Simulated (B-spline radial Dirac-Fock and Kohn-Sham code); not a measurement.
## Binding energies of Ac⁸¹⁺ at several levels of theory

System: actinium as Ac⁸¹⁺, [He] 2s2 2p4.

The density-functional columns are spherical, spin-unpolarised Dirac-Kohn-Sham results without Breit or QED terms: −ε is minus the orbital energy of the initial state and ΔSCF the difference of two total energies. The reference in the last column comes from Dirac-Fock energy differences between relaxed states, corrected for Breit and QED terms. All numbers are from a radial atomic solver, in eV; a selection of levels is shown. The Kohn-Sham columns are given as differences from the reference. For the 1s level of heavy atoms much of the gap between ΔSCF and the reference is the Breit and QED part, -610.4 eV here; for other levels the error of the functional can be larger.

```csv
level,LDA −ε − DF,LDA ΔSCF − DF,Dirac-Fock
1s,-178.7,+628.6,116159.5
2s,-154.9,+45.9,28240.3
2p,-158.2,+62.2,25475.8
```

Values without a named source are computed, but for edge energies of neutral atoms, which are taken from tables.
